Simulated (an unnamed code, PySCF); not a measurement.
Complex: H2O (SMILES O) (first 3 atoms) with CHF3 (SMILES FC(F)F); geometry from B3LYP-D3(BJ)/def2-TZVP, rigid monomers moved along the line of their centres of mass till O1···H8 is 3.06 Å.
(charge 0, multiplicity 1):
```xyz
8

O      0.2083    -0.0571     0.0333
H      0.3308     0.7735    -0.4386
H      0.6940    -0.7178    -0.4716
F      0.6257     1.1348     4.5416
C      0.2342    -0.0956     4.1641
F     -0.8890    -0.3992     4.8360
F      1.1895    -0.9671     4.5344
H      0.0740    -0.1345     3.0876
```

Counterpoise-corrected where a basis set is named; no monomer relaxation.

Frozen-core correlation. CBS: X⁻³ extrapolation of the correlation energy, Hartree–Fock from the larger set.

The values were computed with the unnamed code (Gaussian basis) for Hartree–Fock, density functionals and correlated methods; PySCF for the dispersion terms. Values without a source in brackets are computed.

### Question
What interaction energy does HF/aug-cc-pVDZ give?

### Answer
-9 kJ/mol

The unnamed code is an electronic-structure program.
